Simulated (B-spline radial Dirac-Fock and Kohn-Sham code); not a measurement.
**Rf⁵⁸⁺: scattering cross sections and density moments**

System: Rf⁵⁸⁺, configuration [Kr] 4d10 (predicted ground configuration).

Calculated with a B-spline atomic structure program, using relativistic Hartree-Fock (Dirac-Fock) wave functions, averaged over the configuration.

| Item | Value |
| --- | --- |
| Sum of ⟨r⟩ | 7.291 bohr |
| Sum of ⟨r²⟩ | 1.753 bohr² |
| Sum of ⟨1/r⟩ | 880.92 per bohr |
| Langevin diamagnetic susceptibility | -1.39 × 10⁻⁶ cm³/mol |
| Lamb shielding (α²/3)Σ⟨1/r⟩ | 15640 ppm |

Coherent scattering is the Thomson cross section weighted by f₀², without anomalous dispersion; incoherent scattering is Klein-Nishina weighted by S. The Lamb formula is the non-relativistic shielding expression. Electron correlation is left out. A dash stands where the photon energy is too low for the impulse approximation behind that column.

```
hν (keV)  coherent (b)  incoherent (b)  incoherent per electron (b)
       2          1397               –                            –
       5          1346               –                            –
  8.0478          1257               –                            –
 17.4793         895.4               –                            –
      20         805.8               –                            –
     100         108.2           14.91                        0.324
     200         34.91           15.28                        0.332
     500         6.863           12.38                        0.269
```

Incoherent scattering overtakes coherent scattering between 200 and 500 keV.
